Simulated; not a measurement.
Values are calculated unless marked as measured or tabulated.
All-electron atom: Te I in [Kr] 4d10 5s2 5p4. Code: a radial shooting solver on a logarithmic mesh with Libxc functionals. Model: Dirac Kohn-Sham, LDA (Slater exchange, Perdew-Wang correlation), spin-unpolarised, spherical densities, point nucleus; open shells fill j = l - 1/2 first.

Unscreened Slater integrals over Kohn-Sham orbitals (cm^-1). Large and small components are both included. Empty in this configuration: 6s1/2.

| integral | value |
|---|---|
| F0(5p3/2,5p3/2) | 73183 |
| F2(5p3/2,5p3/2) | 38334 |
| F0(5p3/2,5p1/2) | 75009 |
| G2(5p3/2,5p1/2) | 39147 |
| F0(5p3/2,5s1/2) | 81865 |
| G1(5p3/2,5s1/2) | 51283 |
| F0(5p3/2,4d5/2) | 93821 |
| F2(5p3/2,4d5/2) | 23319 |
| G1(5p3/2,4d5/2) | 7215.4 |
| G3(5p3/2,4d5/2) | 6524.2 |
| F0(5p3/2,6s1/2) | 34523 |
| G1(5p3/2,6s1/2) | 3136.0 |
| F0(5p1/2,5p1/2) | 77002 |
| F0(5p1/2,5s1/2) | 84559 |
| G1(5p1/2,5s1/2) | 55143 |
| F0(5p1/2,4d5/2) | 98188 |
| G3(5p1/2,4d5/2) | 7631.0 |
| F0(5p1/2,6s1/2) | 34682 |
| G1(5p1/2,6s1/2) | 2631.8 |
| F0(5s1/2,5s1/2) | 95157 |
| F0(5s1/2,4d5/2) | 117330 |
| G2(5s1/2,4d5/2) | 14769 |
| F0(5s1/2,6s1/2) | 35254 |
| G0(5s1/2,6s1/2) | 1213.6 |
| F0(4d5/2,4d5/2) | 202760 |
| F2(4d5/2,4d5/2) | 102010 |
| F4(4d5/2,4d5/2) | 67415 |
| F0(4d5/2,6s1/2) | 36505 |
| G2(4d5/2,6s1/2) | 767.75 |
| F0(6s1/2,6s1/2) | 26841 |

The run behind this took 0.21 s (wall time) on one thread (processor not recorded).
